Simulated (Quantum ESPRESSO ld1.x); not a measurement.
Values are calculated unless marked as measured or tabulated.
Pa86+, configuration [He] 2s2 2p1.

Level of theory: scalar-relativistic Kohn-Sham, LDA (Slater exchange, VWN5 correlation), spin-polarised, spherical densities, point nucleus; open shells are filled with parallel spins first (ld1.x of Quantum ESPRESSO 7.5).

Energy parts (hartree):
| part | energy |
|---|---|
| total | -12763.995 |
| kinetic | 16576.821 |
| electron-nucleus | -29599.610 |
| Hartree | 352.935 |
| exchange-correlation | -94.141 |

Orbitals (lengths in bohr, moments of r in powers of bohr; <r^-3> diverges for s and p1/2; r(max) is where P^2 peaks; r(90%) holds 90 % of the orbital's charge):
orbital  occ.  eigenvalue (hartree)  r(max)  r(90%)  <r^-3>
1s up       1              -4572.27  0.0082  0.0256       -
1s down     1              -4571.14  0.0082  0.0256       -
2s up       1              -1141.40   0.048  0.0877       -
2s down     1              -1139.43   0.048  0.0878       -
2p up       1              -1018.00   0.041  0.0842   49660
2p down     0              -1015.79   0.041  0.0843   49590

The highest occupied level is 2p up at -27701 eV. For comparison, the ionisation energy in NIST's Atomic Spectra Database is 30800 eV (theoretical). In exact Kohn-Sham theory the highest level is minus the ionisation energy, but local and semilocal functionals leave it too shallow, through self-interaction and a potential that decays too fast; potentials with the right tail come closer. Spin moment in Bohr magnetons: 1. The density falls to 0.001 e/bohr^3 at r = 0.24 bohr. Summed over all electrons, <r^2> = 0.01136 bohr^2, which gives a Langevin (diamagnetic) susceptibility term of -0.009 x 10^-6 cm^3/mol.

Beside tabulated values, note that scalar-relativistic runs lack spin-orbit coupling.

Cost: the calculation behind this took 0.59 s of wall time on one thread (processor not recorded).
